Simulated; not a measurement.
Born–Oppenheimer molecular dynamics of H₇N₃Si (11 atoms, charge 0, multiplicity 1). It starts from a relaxed structure.

Method: RKS PBE/6-31G*.

```json
{
 "ensemble": "NVE (velocity Verlet)",
 "time step": "1 fs",
 "steps asked": "150",
 "starting velocities drawn for": "300 K",
 "masses": "H 3.016 u",
 "seed": "297216"
}
```

Frames 2 fs apart, positions in Å, forces in eV/Å.

Velocities at 60.0 fs (Å/ps):

```
Si 3.10 -3.06 2.22
N 0.49 0.52 -3.46
H 0.93 -2.33 -7.85
H -1.33 -6.62 7.39
H 4.39 -1.82 6.31
N -3.82 2.73 -2.67
H -4.33 -2.66 5.26
H -7.04 3.32 -10.00
N -1.07 3.48 2.08
H -7.71 3.81 0.13
H 6.66 3.53 -3.12
```

```xyz
11
Properties=species:S:1:pos:R:3:forces:R:3 time_fs=60.0 energy_less_start_eV=0.181 T=145
Si -0.094 -0.035 0.017 0.61 -1.44 1.10
N -0.024 -0.079 1.783 -0.13 -0.64 -1.37
H -0.891 0.117 2.257 -0.30 0.18 0.65
H 0.808 0.272 2.234 0.16 0.25 0.32
H 1.365 -0.067 -0.321 0.15 0.18 -0.12
N -0.758 1.347 -0.733 -0.82 1.09 -0.51
H -1.783 1.489 -0.664 0.63 0.04 -0.06
H -0.249 2.236 -0.574 -0.40 -0.51 -0.14
N -1.020 -1.448 -0.532 0.04 1.52 0.22
H -0.689 -2.345 -0.205 0.12 -0.37 0.08
H -1.163 -1.434 -1.540 -0.06 -0.28 -0.17
11
Properties=species:S:1:pos:R:3:forces:R:3 time_fs=62.0 energy_less_start_eV=0.140 T=180
Si -0.088 -0.042 0.022 0.47 -0.76 0.64
N -0.024 -0.079 1.774 0.08 -0.54 -0.93
H -0.891 0.113 2.245 -0.37 0.16 0.66
H 0.806 0.260 2.250 -0.01 0.14 0.15
H 1.375 -0.069 -0.309 0.12 0.17 -0.15
N -0.767 1.354 -0.739 -0.57 0.28 -0.33
H -1.788 1.484 -0.654 0.47 0.08 -0.06
H -0.265 2.240 -0.595 -0.23 -0.24 -0.06
N -1.022 -1.439 -0.527 -0.07 1.39 -0.24
H -0.704 -2.340 -0.204 0.14 -0.44 0.14
H -1.150 -1.428 -1.546 -0.04 -0.24 0.19
11
Properties=species:S:1:pos:R:3:forces:R:3 time_fs=64.0 energy_less_start_eV=0.113 T=203
Si -0.081 -0.050 0.028 0.36 -0.01 0.06
N -0.022 -0.080 1.763 0.04 -0.31 -0.04
H -0.896 0.112 2.242 -0.08 0.05 0.43
H 0.804 0.250 2.269 -0.27 0.00 -0.12
H 1.386 -0.070 -0.300 0.06 0.15 -0.17
N -0.777 1.361 -0.746 -0.12 -0.69 -0.19
H -1.787 1.480 -0.644 0.02 0.13 -0.03
H -0.284 2.240 -0.616 0.03 0.19 0.03
N -1.025 -1.426 -0.524 -0.05 0.77 -0.47
H -0.717 -2.341 -0.202 0.04 -0.12 0.08
H -1.137 -1.426 -1.551 -0.04 -0.16 0.43
11
Properties=species:S:1:pos:R:3:forces:R:3 time_fs=66.0 energy_less_start_eV=0.127 T=191
Si -0.073 -0.059 0.034 0.27 0.69 -0.52
N -0.021 -0.082 1.752 -0.20 -0.10 0.93
H -0.901 0.111 2.244 0.31 -0.09 0.10
H 0.799 0.240 2.285 -0.41 -0.11 -0.35
H 1.398 -0.068 -0.292 -0.01 0.13 -0.17
N -0.787 1.367 -0.753 0.41 -1.41 -0.08
H -1.785 1.478 -0.635 -0.45 0.17 0.02
H -0.303 2.243 -0.637 0.23 0.48 0.09
N -1.027 -1.411 -0.521 0.03 -0.04 -0.43
H -0.729 -2.342 -0.198 -0.11 0.34 -0.02
H -1.125 -1.426 -1.550 -0.07 -0.07 0.42
11
Properties=species:S:1:pos:R:3:forces:R:3 time_fs=68.0 energy_less_start_eV=0.158 T=165
Si -0.065 -0.066 0.039 0.20 1.26 -1.00
N -0.021 -0.085 1.743 -0.47 -0.01 1.62
H -0.903 0.109 2.248 0.51 -0.18 -0.14
H 0.788 0.229 2.298 -0.32 -0.12 -0.44
H 1.410 -0.065 -0.287 -0.07 0.10 -0.17
N -0.797 1.369 -0.761 0.77 -1.59 0.05
H -1.790 1.478 -0.626 -0.61 0.15 0.06
H -0.319 2.252 -0.657 0.23 0.40 0.10
N -1.030 -1.396 -0.520 0.07 -0.67 -0.20
H -0.743 -2.340 -0.195 -0.20 0.64 -0.06
H -1.114 -1.426 -1.544 -0.12 0.02 0.18
11
Properties=species:S:1:pos:R:3:forces:R:3 time_fs=70.0 energy_less_start_eV=0.174 T=151
Si -0.056 -0.071 0.043 0.12 1.65 -1.29
N -0.021 -0.087 1.739 -0.63 -0.07 1.79
H -0.899 0.104 2.250 0.39 -0.20 -0.20
H 0.774 0.216 2.305 -0.01 -0.05 -0.33
H 1.421 -0.061 -0.283 -0.12 0.08 -0.16
N -0.804 1.367 -0.768 0.78 -1.24 0.20
H -1.801 1.479 -0.616 -0.31 0.05 0.03
H -0.333 2.266 -0.676 0.06 -0.02 0.07
N -1.032 -1.383 -0.519 0.06 -0.90 0.03
H -0.759 -2.329 -0.192 -0.18 0.60 0.01
H -1.105 -1.427 -1.536 -0.17 0.09 -0.16
11
Properties=species:S:1:pos:R:3:forces:R:3 time_fs=72.0 energy_less_start_eV=0.187 T=140
Si -0.048 -0.074 0.046 0.00 1.87 -1.36
N -0.024 -0.090 1.739 -0.59 -0.26 1.43
H -0.889 0.098 2.249 -0.03 -0.14 -0.04
H 0.760 0.203 2.308 0.42 0.08 -0.09
H 1.430 -0.055 -0.282 -0.15 0.06 -0.15
N -0.809 1.361 -0.775 0.53 -0.69 0.35
H -1.817 1.482 -0.605 0.23 -0.08 -0.04
H -0.345 2.280 -0.694 -0.11 -0.50 0.05
N -1.034 -1.373 -0.518 -0.02 -0.70 0.10
H -0.777 -2.311 -0.189 -0.09 0.22 0.17
H -1.097 -1.426 -1.529 -0.20 0.13 -0.42
11
Properties=species:S:1:pos:R:3:forces:R:3 time_fs=74.0 energy_less_start_eV=0.205 T=125
Si -0.039 -0.075 0.046 -0.16 1.95 -1.25
N -0.028 -0.093 1.743 -0.29 -0.45 0.81
H -0.880 0.089 2.249 -0.58 -0.03 0.24
H 0.751 0.190 2.309 0.72 0.18 0.12
H 1.438 -0.049 -0.283 -0.15 0.05 -0.14
N -0.813 1.353 -0.781 0.23 -0.25 0.45
H -1.829 1.483 -0.595 0.68 -0.22 -0.11
H -0.359 2.287 -0.711 -0.17 -0.79 0.04
N -1.036 -1.364 -0.517 -0.11 -0.25 -0.10
H -0.797 -2.291 -0.184 0.04 -0.33 0.37
H -1.092 -1.423 -1.528 -0.21 0.15 -0.42
11
Properties=species:S:1:pos:R:3:forces:R:3 time_fs=76.0 energy_less_start_eV=0.204 T=126
Si -0.031 -0.073 0.045 -0.36 1.89 -1.02
N -0.033 -0.098 1.750 0.12 -0.51 0.35
H -0.879 0.081 2.251 -0.89 0.05 0.43
H 0.750 0.180 2.312 0.70 0.18 0.15
H 1.443 -0.042 -0.285 -0.12 0.04 -0.12
N -0.817 1.344 -0.786 0.06 -0.10 0.47
H -1.833 1.481 -0.587 0.81 -0.32 -0.14
H -0.375 2.284 -0.728 -0.07 -0.77 0.04
N -1.038 -1.356 -0.517 -0.15 0.09 -0.41
H -0.816 -2.275 -0.174 0.12 -0.69 0.48
H -1.090 -1.419 -1.532 -0.19 0.14 -0.21
11
Properties=species:S:1:pos:R:3:forces:R:3 time_fs=78.0 energy_less_start_eV=0.166 T=158
Si -0.023 -0.068 0.042 -0.58 1.73 -0.72
N -0.037 -0.104 1.758 0.35 -0.40 0.27
H -0.888 0.072 2.258 -0.70 0.04 0.35
H 0.759 0.172 2.317 0.34 0.10 0.00
H 1.447 -0.035 -0.289 -0.08 0.05 -0.11
N -0.820 1.335 -0.790 0.11 -0.25 0.41
H -1.827 1.476 -0.580 0.56 -0.37 -0.11
H -0.391 2.272 -0.744 0.15 -0.45 0.04
N -1.041 -1.348 -0.517 -0.07 0.04 -0.57
H -0.834 -2.267 -0.159 0.08 -0.59 0.38
H -1.090 -1.413 -1.539 -0.17 0.10 0.08
11
Properties=species:S:1:pos:R:3:forces:R:3 time_fs=80.0 energy_less_start_eV=0.131 T=188
Si -0.016 -0.061 0.038 -0.79 1.46 -0.39
N -0.041 -0.111 1.766 0.29 -0.18 0.40
H -0.906 0.064 2.270 -0.10 -0.03 0.06
H 0.772 0.166 2.322 -0.11 -0.01 -0.18
H 1.450 -0.027 -0.295 -0.02 0.05 -0.10
N -0.822 1.326 -0.792 0.37 -0.56 0.28
H -1.815 1.465 -0.575 0.03 -0.36 -0.02
H -0.406 2.255 -0.760 0.42 0.04 0.03
N -1.044 -1.339 -0.519 0.09 -0.34 -0.44
H -0.851 -2.266 -0.139 -0.02 -0.10 0.09
H -1.092 -1.405 -1.545 -0.14 0.04 0.26
11
Properties=species:S:1:pos:R:3:forces:R:3 time_fs=82.0 energy_less_start_eV=0.131 T=188
Si -0.010 -0.052 0.034 -0.96 1.07 -0.03
N -0.043 -0.119 1.776 0.09 -0.01 0.41
H -0.926 0.056 2.283 0.51 -0.10 -0.22
H 0.783 0.159 2.324 -0.45 -0.06 -0.26
H 1.453 -0.018 -0.301 0.02 0.07 -0.08
N -0.824 1.315 -0.794 0.69 -0.73 0.11
H -1.802 1.450 -0.569 -0.54 -0.32 0.09
H -0.415 2.237 -0.775 0.61 0.42 0.01
N -1.047 -1.332 -0.522 0.27 -0.69 -0.08
H -0.868 -2.267 -0.117 -0.11 0.41 -0.22
H -1.096 -1.397 -1.548 -0.13 -0.05 0.26
```

Of the whole run (150 fs, mean temperature of the second half 153 K): The conserved energy stayed within 0.17 meV per atom of its start (net change 0.061 meV per atom), so the integration is sound. Over the second half the temperature averaged 0.51 of the 300 K drawn at the start: a run that starts near a minimum puts about half its kinetic energy into the potential. A run of 0.15 ps of so small a system gives no equilibrium averages.

The run took 6.3 min on 1 thread of Arm Neoverse V2, with other jobs on the host, peak memory 0.12 GiB.
